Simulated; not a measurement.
The same hydrogenolysis along the group C, Si, Ge.

Computed with an electronic-structure code on PBE0-D4/def2-TZVP structures; ΔE is electronic, products minus reactants. CBS: MP2 limit from def2 TZ/QZ plus the TZ coupled-cluster correction, frozen cores. Small cases extrapolate CCSD(T) itself. Functionals use def2-TZVPP. B3LYP here is the variant with VWN-RPA as its local correlation; programs differ in this. For Ge outer-core shells are correlated without core-valence functions, which leaves a few kJ/mol of doubt a bond. Scalar relativity is left out up to krypton. One conformer a species, not always the lowest.

| reaction | B3LYP-D4 (kcal/mol) | CCSD(T)/CBS(def2) (kcal/mol) |
| --- | --- | --- |
| `COB(N)F` + H₂ → `NBF` + CH₃OH | 23.8 | 23.7 |
| `NB(F)O[SiH3]` + H₂ → `NBF` + `O[SiH3]` | 24.0 | 23.5 |
| `NB(F)[O][GeH3]` + H₂ → `NBF` + `[OH][GeH3]` | 25.6 | 25.4 |

Largest T1 diagnostic: 0.012, for `NBF`.

Extrapolated directly: `COB(N)F` + H₂ → `NBF` + CH₃OH.

Wall-clock times of runs on species here: PBE0-D4/def2-TZVP vibrational analysis (6 runs), 0.15 to 81 s each. They ran on 2 to 4 threads of Arm Neoverse V2 or Intel Xeon 6975P-C (where recorded). Some shared hosts; development build.
